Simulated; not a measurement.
Values are calculated unless marked as measured or tabulated.
Problem. Isoelectronic series with 57 electrons, all held in the configuration [Xe] 5d1 6s2, which need not be the ground one along the series. Level of theory: scalar-relativistic Kohn-Sham, PBE, spin-unpolarised, spherical densities, point nucleus (a radial shooting solver on a logarithmic mesh with Libxc functionals). Total energies (hartree) and mean radii <r> (bohr):

| ion | E (hartree) | 5d | 6s | 5p | 5s |
|---|---|---|---|---|---|
| La | -8493.2854 | 3.001 | 4.423 | 1.804 | 1.557 |
| Tb8+ | -11681.3091 | 1.377 | 2.093 | 1.194 | 1.099 |
| Ta16+ | -15470.3143 | 0.9937 | 1.489 | 0.9127 | 0.8548 |
| Tl24+ | -19902.6068 | 0.7890 | 1.168 | 0.7428 | 0.6989 |
| Ac32+ | -25036.9064 | 0.6573 | 0.9616 | 0.6269 | 0.5887 |
| Db48+ | -37781.0717 | 0.4946 | 0.7015 | 0.4763 | 0.4391 |

Estimate the row of Bk40+.

Solution. E (hartree) -30955.7341; 5d 0.5643; 6s 0.8141; 5p 0.5418; 5s 0.5054.

Run times: 7 timed runs behind this took 0.15 to 0.18 s of wall time each (median 0.16 s), on one thread (processor not recorded).
